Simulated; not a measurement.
Cu(NCMe)(OMe) (C₃H₆CuNO). Charge 0, multiplicity 1. Geometry r2SCAN-D4/def2-SVP, basis def2-TZVP.

```xyz
12

C     0.3332   -2.0850    0.3303
C     0.2762   -3.5030    0.6085
C    -0.4573    3.4741   -0.5681
Cu    0.4208    0.8103   -0.2334
N     0.3791   -0.9408    0.1039
O     0.5552    2.5352   -0.5807
H     1.2494   -3.9709    0.3932
H    -0.4909   -3.9866   -0.0166
H     0.0294   -3.6787    1.6674
H    -1.2826    3.2663   -1.2905
H    -0.0631    4.4789   -0.8400
H    -0.9493    3.6003    0.4260
```

| run | HOMO (eV) | LUMO (eV) |
| --- | --- | --- |
| A | -7.64 | 1.16 |
| B | -4.16 | -1.69 |
| C | -4.31 | -1.50 |
| D | -5.34 | -0.81 |
| E | -4.08 | -1.60 |

Task: The runs used PBE, PBE0, r2SCAN, revPBE, ωB97M-V. Estimate which is which.

Result: A ωB97M-V (range-separated); B PBE (0 % exact exchange); C r2SCAN (0 % exact exchange); D PBE0 (25 % exact exchange); E revPBE (0 % exact exchange). Exact exchange lowers occupied and raises empty levels; among semilocal functionals meta-GGAs tend to open the gap a little, and such runs are hard to tell apart. The gap grows from 2.47 eV (PBE) to 8.80 eV (ωB97M-V).

Cost: 5 timed runs behind this (inputs of 12 atoms) needed 1.7 to 6.5 s of wall time each (median 2.8 s), on 4 threads of AMD EPYC 9R14. Of these: r2SCAN-D4/def2-TZVP single point, 3.2 s; wB97M-V/def2-TZVP single point, 6.5 s. Each time covers all that its run computed. The hosts were shared, so the times are rough. The program was a development build.
